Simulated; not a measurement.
Reactions of `C[CH2][SnH3]`.

Computed with an electronic-structure code on PBE0-D4/def2-TZVP structures; ΔE is electronic, products minus reactants. CCSD(T)/CBS is the MP2 limit (def2-TZVPP, def2-QZVPP) plus CCSD(T) − MP2 in def2-TZVPP, frozen cores. This one scheme is used for every species. Functionals use def2-TZVPP. B3LYP here is the variant with VWN-RPA as its local correlation; programs differ in this. Elements past krypton have def2 core potentials. For As, Ge, Sn outer-core shells are correlated without core-valence functions, which leaves a few kJ/mol of doubt a bond. Scalar relativity is left out up to krypton. One conformer a species, not always the lowest.

```tsv
reaction	CCSD(T)/CBS(def2) (kJ/mol)
`C[CH2][SnH3]` + `C#CN` → `C#C[NH][SnH3]` + `CC`	-32
`C[CH2][SnH3]` + `[NH2][GeH2][F]` → `C[NH][GeH2][F]` + `[CH3][SnH3]`	29
`C[CH2][SnH3]` + NH₃ → `N[CH2][SnH3]` + CH₄	39
`C[CH2][SnH3]` + `[AlH2][SH]` → `[AlH2][S][SnH3]` + `CC`	-95
`C[CH2][SnH3]` + `[CH3][SnH3]` → `[SnH3][CH2][SnH3]` + `CC`	-14
`C[CH2][SnH3]` + `N[AsH2]` → `CC[AsH]N` + `[SnH4]`	?
`C[CH2][SnH3]` + `PS` → `CSP` + `[CH3][SnH3]`	?
`C[CH2][SnH3]` + `N[SiH](O)F` → `N[SiH](F)[O][SnH3]` + `CC`	?
`C[CH2][SnH3]` + `[SH][SnH3]` → `CC[S][SnH3]` + `[SnH4]`	29
`C[CH2][SnH3]` + `CCS` → `CC[S][SnH3]` + `CC`	-83
```

Fill in the missing values. (Best estimate.)

The calculation gave: `C[CH2][SnH3]` + `N[AsH2]` → `CC[AsH]N` + `[SnH4]`: -2.0 kJ/mol; `C[CH2][SnH3]` + `PS` → `CSP` + `[CH3][SnH3]`: -3.1 kJ/mol; `C[CH2][SnH3]` + `N[SiH](O)F` → `N[SiH](F)[O][SnH3]` + `CC`: -65.5 kJ/mol.

Largest T1 diagnostic: 0.014, for `C#C[NH][SnH3]`.

Wall-clock times of runs on species here (4 to 12 atoms): PBE0-D4/def2-TZVPP single point (23 runs), 0.25 to 9.5 s each; PBE0-D4/def2-TZVP vibrational analysis (20 runs), 1.7 s to 6.9 min each. They ran on 2 to 4 threads of various AMD EPYC, Arm Neoverse and Intel Xeon processors (where recorded). Some hosts were shared with other jobs. The program was a development build.
